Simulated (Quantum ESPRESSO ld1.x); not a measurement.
The numbers below are computed, except where a source is named.
Species: U V. Configuration: [Rn] 7p2 (not the ground configuration). Level of theory: Dirac Kohn-Sham, PW91, spin-unpolarised, spherical densities, point nucleus; open shells are shared between the two j in proportion to 2j + 1 (ld1.x of Quantum ESPRESSO 7.5).

Normalised radial functions P(r) = r R(r) (large component), r in bohr:

```
   r/bohr * 5d5/2, o 6s1/2, + 6p1/2 (the largest magnitude, 1.23, reaches the edge; | marks zero, & curves that meet)
 0.001915                             & o
  0.00223                             *+o
 0.002617                             *+ o
 0.003071                             *+ o
 0.003575                             *+ o
 0.004195                             *+ o
 0.004884                             *+ o
 0.005731                             *+ o
 0.006726                             * +o
  0.00783                             * +o
 0.009189                             * &
   0.0107                             * o+
  0.01255                             *o +
  0.01473                             o* +
  0.01715                            o|*  +
  0.02013                           o |*  +
  0.02343                          o  | * +
  0.02749                         o   | * +
  0.03226                         o   |  *+
  0.03756                        o    |  +*
  0.04408                         o   | +   *
  0.05131                          o  +      *
  0.06022                           +o|        *
  0.07067                         +   | o       *
  0.08227                        +    |   o      *
  0.09654                       +     |     o   *
   0.1133                        +    |     o  *
   0.1319                          +  |    o*
   0.1548                             +&
   0.1802                        * o  |   +
   0.2114                   *  o      |      +
   0.2481               *    o        |       +
   0.2889              *       o      |      +
    0.339                 *         o | +
   0.3946                        *+   |   o
   0.4631                    +        |   *      o
   0.5435                 +           |            o *
   0.6327                  +          |         o           *
   0.7425                        +    |  o                       *
   0.8643                      o      |   +                      *
    1.014             o               |            +         *
     1.19       o                     |                 *+
    1.386      o                      |           *         +
    1.626          o                  |      *            +
    1.893               o             |  *            +
    2.222                    o        |*         +
    2.607                         o   *     +
    3.035                           o *  +
    3.562                            o*+
    4.146                             &
    4.866                             &
     5.71                             &
    6.647                             &
    7.801                             &
    9.081                             &
    10.66                             &
```

5d5/2: eigenvalue -150.92 eV, 2 radial nodes at r = 0.158, 0.432 bohr, <r> = 0.883 bohr, 90 % of the charge inside 1.28 bohr. 6s1/2: eigenvalue -97.043 eV, 5 radial nodes at r = 0.0154, 0.0633, 0.163, 0.358, 0.776 bohr, <r> = 1.40 bohr, 90 % of the charge inside 1.97 bohr. 6p1/2: eigenvalue -77.507 eV, 4 radial nodes at r = 0.0523, 0.155, 0.360, 0.812 bohr, <r> = 1.53 bohr, 90 % of the charge inside 2.16 bohr.

The calculation behind this needed 0.85 s of wall time on one thread (processor not recorded).
